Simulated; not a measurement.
Results of a calculation; reference values are marked as such.
Dynamic dipole polarisability and lines of the tin ion Sn2+, [Kr] 4d10 5s2. Code: a radial shooting solver on a logarithmic mesh with Libxc functionals. Model: scalar-relativistic Kohn-Sham, exchange-only LDA, spin-polarised, spherical densities, finite nucleus; Fermi nuclear charge, rms radius of each element as measured or else 0.836 A^(1/3) + 0.57 fm. Time-dependent linear response with the Hartree and adiabatic exchange-only LDA kernel, continuum included through the Sternheimer equations, no spin-orbit coupling, so fine structure and intercombination lines are absent. Lines are the poles of the dipole polarisability below minus the highest occupied eigenvalue, found on a grid refined at the orbital gaps; the lowest seven at most are given, and weak or close lines can be missed. The first line takes the name of the lowest orbital gap if no other gap lies below it; otherwise a line is named after a gap within 0.6 % of it, if that gap stands alone.

photon energy (eV),alpha (bohr^3)
0,14.66
1.243,14.84
3.729,16.52
6.214,21.87
8.700,49.43
11.186,-43.79
13.672,-9.632
16.157,-3.102
18.643,0.1630
21.129,2.496
23.615,7.174

Lines (eV, oscillator strength): 10.037 (123.5 nm, 5s-5p), f = 1.56; 18.968 (65.37 nm, 5s-6p), f = 0.00355; 21.829 (56.80 nm, 5s-7p), f = 0.00715; 23.069 (53.74 nm, 5s-8p), f = 0.00600. Higher lines, where found, are left out when the end of the mesh affects them. Those listed give 78 % of the static polarisability (sum of f/w^2). Orbital energy gaps for comparison: 5s-5p 8.240 eV; 5s-6p 18.938 eV; 5s-7p 21.824 eV; 5s-8p 23.069 eV. At laser wavelengths: 1550 nm 14.73, 1064 nm 14.82, 780 nm 14.96, 532 nm 15.32, 355 nm 16.26, 266 nm 17.86, 193 nm 22.70 bohr^3.

Timing: the calculation behind this took 6.1 s on one thread (processor not recorded).
